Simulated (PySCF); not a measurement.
Computed IR spectrum (relative IR intensity) of a molecule C4H7FO2. Geometry: PBE0-D3(BJ)/def2-SVP. The values are those of a single conformer. All values below come from PBE0-D3(BJ)/def2-SVP (PySCF 2.14.0). Harmonic, unscaled wavenumbers; measured fundamentals usually lie a few per cent lower.

```
ν (cm⁻¹)  relative intensity
--------  ------------------
182                      2.4
208                      3.1
213                       11
252                       22
271                       27
290                       29
359                      8.0
538                       85
563                      6.8
607                      7.7
699                       12
733                       45
847                      7.5
882                       27
1033                      42
1095                      20
1127                      24
1191                      46
1210                     100
1260                      18
1310                      41
1323                      24
1362                      20
1393                      30
1407                      71
1446                     7.1
1463                      10
1519                      33
3059                      15
3153                      12
3156                     5.9
3163                      17
3171                      14
3739                      94
3826                      68
```

Task: Which structure fits?
(A) C[C@H]1O[C@@](C)(F)O1
(B) O=CC[C@@H](F)CO
(C) C[C@@]1(F)[C@H](O)[C@@H]1O
(D) COC(=O)[C@H](C)F

Result: C, C[C@@]1(F)[C@H](O)[C@@H]1O
